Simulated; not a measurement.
Several starts with the same atoms were relaxed. ClH5O2Si2, drawn as O[Si](O)([SiH3])Cl. Multiplicity 1 throughout.

Start A:

```xyz
10

O     -0.5051     0.3156     1.8789
Si     0.0300     0.6517     0.2831
O      1.7273     0.9087     0.2897
Si    -0.4613    -1.0746    -1.0476
Cl    -0.9360     2.3688    -0.4259
H     -0.2579     1.1198     2.4013
H      2.1085     0.0618     0.6335
H     -1.3533    -0.6201    -2.1244
H     -1.1310    -2.1209    -0.2611
H      0.7789    -1.6108    -1.6274
```
Charge 0, spin multiplicity 1.

Calculation: PBE0/def2-TZVP, restricted.

```tsv
	start	first stationary point	final structure	point group; torsions H6-O1-Si2-Cl5, Cl5-Si2-O3-H7, Cl5-Si2-Si4-H8 (°)	ΔE (kcal/mol)
A	torsions set: H6-O1-Si2-Cl5 = -60 deg, Cl5-Si2-O3-H7 = 180 deg, Cl5-Si2-Si4-H8 = 0 deg	minimum	same bonds	C1; -48, 175, 57	1.0
B	force-field geometry of the drawing	minimum	same bonds	C1; -68, -29, 60	0.0
C	torsions set: H6-O1-Si2-Cl5 = -60 deg, Cl5-Si2-O3-H7 = 120 deg, Cl5-Si2-Si4-H8 = 180 deg	minimum	same bonds	C1; -48, 175, 176	1.0
D	torsions set: H6-O1-Si2-Cl5 = 60 deg, Cl5-Si2-O3-H7 = 60 deg, Cl5-Si2-Si4-H8 = 0 deg	minimum	same bonds	C1; 29, 68, 59	0.0
E	torsions set: H6-O1-Si2-Cl5 = -60 deg, Cl5-Si2-O3-H7 = -60 deg, Cl5-Si2-Si4-H8 = -60 deg	minimum	same bonds	C1; -68, -29, -59	0.0
F	torsions set: H6-O1-Si2-Cl5 = 0 deg, Cl5-Si2-O3-H7 = 120 deg, Cl5-Si2-Si4-H8 = 180 deg	minimum	same bonds	C1; 29, 68, -179	0.0
```

ΔE is the electronic energy of the final structure above the lowest one found. Bonds are judged by distance (1.2 times the sum of covalent radii, 1.32 for bridging hydrogen, 1.5 where pieces are held stiffly; atoms across a flat four-ring of two O, N, S or halogen bridges, and doubly bridged s-block atoms, are not joined). A few starts can't show that the lowest structure is among them.
